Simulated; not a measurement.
Calculated with an electronic-structure code (gas phase, PBE0-D4/def2-TZVP geometries, no zero-point term in ΔE). CBS: MP2 limit from def2 TZ/QZ plus the TZ coupled-cluster correction, frozen cores. This one scheme is used for every species. DFT in def2-TZVPP. Each species was taken in one conformer, which may not be the lowest.

`N[Si](O)(F)Cl` + `C=N` → `C=N[Si](O)(F)Cl` + NH₃  (ligand exchange at the Si–N bond)

`N[Si](O)(F)Cl`:

Z-matrix (Å, degrees):
```
Si
O 1 1.622
F 1 1.583 2 103.4
N 1 1.687 2 111.9 3 124.3
Cl 1 2.038 2 113.3 3 -115.0
H 2 0.958 1 117.0 3 -178.2
H 4 1.006 1 120.7 2 156.7
H 4 1.007 1 120.9 2 -52.9
```

`C=N`:

Cartesian coordinates in Å:
```
C 0.296 0.242 0.080
N -0.889 0.001 -0.279
H 1.035 -0.520 0.353
H 0.630 1.280 0.128
H -1.072 -1.003 -0.282
```

`C=N[Si](O)(F)Cl`:

Z-matrix (Å, degrees):
```
Si
N 1 1.713
F 1 1.584 2 113.3
O 1 1.616 2 110.8 3 118.3
Cl 1 2.031 2 107.3 3 -118.8
C 2 1.258 1 126.9 3 7.1
H 4 0.958 1 118.0 2 51.0
H 6 1.099 2 124.2 1 0.8
H 6 1.096 2 120.0 1 -179.2
```

NH₃:

```xyz
4

N     0.034   -0.121    0.252
H     0.620   -0.551   -0.453
H    -0.922   -0.193   -0.072
H     0.268    0.864    0.272
```

(1) Is it downhill or uphill in electronic energy at CCSD(T)/CBS, and by how much? (Best estimate.)

(2) What do these levels give: B97M-V, BHLYP-D4, B2PLYP, r2SCANh, BHLYP, MP2/CBS(def2)? (Best estimate.)

(3) What do rigid-rotor, harmonic-oscillator terms from PBE0-D4/def2-TZVP frequencies (298.15 K, 1 bar) make of the CCSD(T)/CBS value? (Estimate.)

Largest T1 diagnostic among the species: 0.012.

## Answers

(1) Computed: Uphill: ΔE = +20.7 kJ/mol.

(2) Computed: B97M-V 18.4, BHLYP-D4 19.5, B2PLYP 20.4, r2SCANh 20.4, BHLYP 22.3, MP2/CBS(def2) 18.6 kJ/mol.

(3) The program gave: ΔZPE = -2.6 kJ/mol, ΔH = +20.2 kJ/mol, ΔS = -10 J/(mol·K), ΔG = +23.3 kJ/mol.

Leaving LDA and LC-ωPBE aside and taking each functional with its dispersion term where it has one, the values, not all of them listed here, spread over 5.9 kJ/mol, from BLYP-D4 to PBE-QIDH. The D4 term adds −3.1 kJ/mol with B3LYP and −1.9 kJ/mol with PBE0; it sums over pairs of atoms, weighted by their polarisabilities, and B3LYP, whose exchange is more repulsive, gets the larger term. From BLYP to BHLYP (50 % exact exchange), in def2-TZVPP and without D4, ΔE moves by +3.3 kJ/mol.

B3LYP here is the variant with VWN-RPA as its local correlation; programs differ in this.

Wall-clock times of runs on species here (4 to 9 atoms): BLYP-D4/def2-TZVPP single point (4 runs), 0.46 to 2.8 s each; PBE0-D4/def2-TZVPP single point (4 runs), 0.46 to 3.8 s each; LC-wPBE/def2-TZVPP single point (3 runs), 0.75 to 3.9 s each; B97M-V/def2-TZVPP single point (4 runs), 1.2 to 8.5 s each; PBE0-D4/def2-TZVP vibrational analysis (4 runs), 7.5 s to 2.2 min each; CCSD(T)/def2-TZVPP single point (4 runs), 1.6 s to 2.8 min each. They ran on 2 to 4 threads of various AMD EPYC and Arm Neoverse processors (where recorded). Some hosts were shared, and the program was a development build.
